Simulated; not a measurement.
Reactions of H4OPSb, SMILES `O[PH][SbH2]`.

Calculated with an electronic-structure code (gas phase, PBE0-D4/def2-TZVP geometries, no zero-point term in ΔE). CCSD(T)/CBS is the MP2 limit (def2-TZVPP, def2-QZVPP) plus CCSD(T) − MP2 in def2-TZVPP, frozen cores. This one scheme is used for every species, atoms too. DFT in def2-TZVPP. B3LYP here is the variant with VWN-RPA as its local correlation; programs differ in this. No spin–orbit coupling; open shells (•) take unrestricted orbitals. Spin–orbit coupling would lower the free atoms: a little for O. def2 core potentials past Kr. Bonds to Sb are less sure, by a few kJ/mol each and by 10 to 20 or more in all where they break to atoms, as the def2 sets lack core-valence functions. One conformer a species, not always the lowest.

```tsv
reaction	B3LYP-D4 (kJ/mol)	r2SCAN-D4 (kJ/mol)	MP2/CBS(def2) (kJ/mol)	ωB97M-V (kJ/mol)
`O[PH][SbH2]` + `C[SiH](O)S` → `C[SiH](O)[SbH2]` + `OPS`	44	44	42	44
`O[PH][SbH2]` → `P[O][SbH2]`	31	36	31	31
`O[PH][SbH2]` + H₂O → `OPO` + `[SbH3]`	-9	-9	2	-18
`O[PH][SbH2]` → 4 H• + O• + P• + Sb•	1889	1858	1856	1880
```

Q: Give the CCSD(T)/CBS values in the same order. (An estimate is asked.)

A: Computed: 41, 29, -4, 1874 kJ/mol.

Largest T1 diagnostic: 0.015, for `P[O][SbH2]`.

Wall-clock times of runs on species here (3 to 11 atoms): PBE0-D4/def2-TZVPP single point (8 runs), 0.2 to 13 s each on 2 to 4 threads; PBE0-D4/def2-TZVP vibrational analysis (7 runs), 0.8 s to 5.1 min each on 2 threads. They ran on various AMD EPYC, Arm Neoverse and Intel Xeon processors (where recorded). Some hosts were shared, and the program was a development build.
